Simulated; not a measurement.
Start from `I[SiH]1C[SiH2]1` and change one element to get `Cl[SiH]1C[SiH2]1`.

PBE0-D4/def2-TZVP geometries, multiplicity 1.

Elements past krypton have def2 core potentials.  Spin–orbit coupling is left out; it splits and shifts lone-pair levels of the heavy atoms by tenths of an eV.

```csv
property,`I[SiH]1C[SiH2]1`
zero-point energy (PBE0-D4/def2-TZVP) / kJ/mol,136.9
HOMO–LUMO gap (PBE/def2-TZVPP) / eV,3.73
HOMO energy (PBE0/def2-TZVPP) / eV,-6.72
HOMO energy (B3LYP/def2-TZVPP) / eV,-6.52
HOMO–LUMO gap (PBE0/def2-TZVPP) / eV,5.55
size of the dipole moment (ωB97M-V/def2-TZVPP) / D,1.41
```

(1) What does the change do to each property? (Estimate.)

Results:

(1) Computed: 
```csv
property,`Cl[SiH]1C[SiH2]1`,shift
zero-point energy (PBE0-D4/def2-TZVP) / kJ/mol,138.7,1.8
HOMO–LUMO gap (PBE/def2-TZVPP) / eV,4.28,0.55
HOMO energy (PBE0/def2-TZVPP) / eV,-6.84,-0.12
HOMO energy (B3LYP/def2-TZVPP) / eV,-6.65,-0.13
HOMO–LUMO gap (PBE0/def2-TZVPP) / eV,6.20,0.65
size of the dipole moment (ωB97M-V/def2-TZVPP) / D,1.37,-0.04
```

With PBE0 the HOMO falls by 0.12 eV and the LUMO rises by 0.53 eV, so the gap widens by about 0.65 eV. PBE moves the HOMO by -0.08 eV and ωB97M-V by -0.14 eV. Dipoles are sizes alone; their direction can turn.

Positive LUMOs are unbound, so they and the gaps depend on the basis.

B3LYP here is the variant with VWN-RPA as its local correlation; programs differ in this.

Wall-clock times of runs on species here (9 atoms): PBE0-D4/def2-TZVPP single point (2 runs), 3.4 to 3.8 s each; B97M-V/def2-TZVPP single point (2 runs), 10 to 11 s each; wB97M-V/def2-TZVPP single point (2 runs), 13 to 15 s each; PBE0-D4/def2-TZVP relaxation (2 runs), 31 to 36 s each; PBE0-D4/def2-TZVP vibrational analysis (2 runs), 1.9 to 2.3 min each. They ran on 2 to 4 threads of Arm Neoverse V2. The hosts were shared with other jobs. The program was a development build.
